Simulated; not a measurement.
Ne IV, 7 electrons, occupied as [He] 2s2 2p3. Method: non-relativistic Kohn-Sham, TPSS, spin-polarised, spherical densities, point nucleus; open shells are filled with parallel spins first; meta-GGA in the generalised Kohn-Sham scheme; computed with a radial shooting solver on a logarithmic mesh with Libxc functionals.

Normalised radial functions P(r) = r R(r), r in bohr:

```
   r/bohr * 2p up (the largest magnitude, 1.12, reaches the edge; | marks zero)
 0.005566 *
 0.007483 *
  0.01014 *
  0.01374 *
  0.01863 |*
  0.02525 |*
  0.03394 | *
    0.046 |  *
  0.06234 |    *
  0.08449 |       *
   0.1145 |            *
   0.1552 |                    *
   0.2086 |                             *
   0.2828 |                                       *
   0.3832 |                                                 *
   0.5194 |                                                      *
   0.7039 |                                                   *
   0.9464 |                                         *
    1.283 |                         *
    1.738 |           *
    2.356 |   *
```

2p up: eigenvalue -84.158 eV, 0 radial nodes, <r> = 0.744 bohr, 90 % of the charge inside 1.23 bohr.

The calculation behind this needed 0.1 s (wall time) on one thread (processor not recorded).
